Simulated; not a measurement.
Consider the redistribution: `CO[SiH2]CCl` + `[SiH3]C[SiH2][SeH]` → `ClC[SiH2][SeH]` + `CO[SiH2]C[SiH3]`.

Gas-phase electronic energies from the program, PBE0-D4/def2-TZVP geometries. CCSD(T)/CBS is the MP2 limit (def2-TZVPP, def2-QZVPP) plus CCSD(T) − MP2 in def2-TZVPP, frozen cores. Functionals use def2-TZVPP. For Se outer-core shells are correlated without core-valence functions, which leaves a few kJ/mol of doubt a bond. Scalar relativity is left out up to krypton. One conformer a species, not always the lowest.

```
             species  B2PLYP energy (Eh)
       `CO[SiH2]CCl`          -905.08434
`[SiH3]C[SiH2][SeH]`         -3022.85616
    `ClC[SiH2][SeH]`         -3191.75705
   `CO[SiH2]C[SiH3]`          -736.18490
```

Q: Work out ΔE.

A: ΔE = (-3191.75705) + (-736.18490) − (-905.08434) − (-3022.85616) = -0.00145 Eh = -3.8 kJ/mol. CCSD(T)/CBS gives -0.5 kJ/mol.

Largest T1 diagnostic among the species: 0.011.

In def2-TZVPP, CCSD(T) changes the Hartree–Fock value by +4.2 kJ/mol (the triples alone add +0.6 kJ/mol) and MP2 changes it by +4.7 kJ/mol. The D4 term adds +6.6 kJ/mol with B3LYP and +3.7 kJ/mol with PBE0; it sums over pairs of atoms, weighted by their polarisabilities, and B3LYP, whose exchange is more repulsive, gets the larger term.

B3LYP here is the variant with VWN-RPA as its local correlation; programs differ in this.

Wall-clock times of runs on species here (9 to 15 atoms): PBE0-D4/def2-TZVPP single point (4 runs), 1.9 to 3.4 s each on 2 to 4 threads, plus one NVIDIA H100 GPU for one of the runs; PBE0-D4/def2-TZVP vibrational analysis (2 runs), 2.5 to 2.7 min each on 4 threads. They ran on various AMD EPYC, Arm Neoverse and Intel Xeon processors. The hosts and some GPUs were shared, so the times are rough. The program was a development build.
